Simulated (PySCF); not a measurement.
Someone meant to run CAMB3LYP/6-31G (PySCF) on C₂H₄ClFSi₂ (SMILES F[SiH2]C#C[SiH2]Cl), singlet, geometry from GFN2-xTB.

Here is a job for PySCF.
```python
from pyscf import gto, scf, dft

mol = gto.Mole()
mol.atom = '''
    Si    2.72463963    0.62056895   -0.44896940
    F     3.66818500   -0.68420847   -0.42691372
    C     0.99594891    0.03621826   -0.15173663
    C    -0.13705681   -0.34329960    0.04339198
    Si   -1.87543153   -0.90271986    0.34190479
    Cl   -3.05090306    0.74402263    0.36703423
    H     2.86713811    1.17503190   -1.78642882
    H     3.19207569    1.45132664    0.65000126
    H    -2.29748850   -1.76695078   -0.75690417
    H    -1.95230404   -1.55731539    1.64494559
'''
mol.basis = '6-31g'
mol.verbose = 3
mol.build()

mf = dft.RKS(mol)
mf.xc = 'camb3lyp'
mf.omega = 0.6236
mf.kernel()
```

Output, abridged:

```
converged SCF energy = -1217.34982970364
```

### Question
Diagnose this run.

### Answer
Omega was given in inverse ångström, but PySCF reads inverse bohr. The run ends without an error, but with the wrong result: -1217.34983 Eh against -1217.42852 Eh for the correct input (49.38 kcal/mol). Mend: drop the line or give bohr^-1.
```diff
 mf.xc = 'camb3lyp'
-mf.omega = 0.6236
 mf.kernel()
```
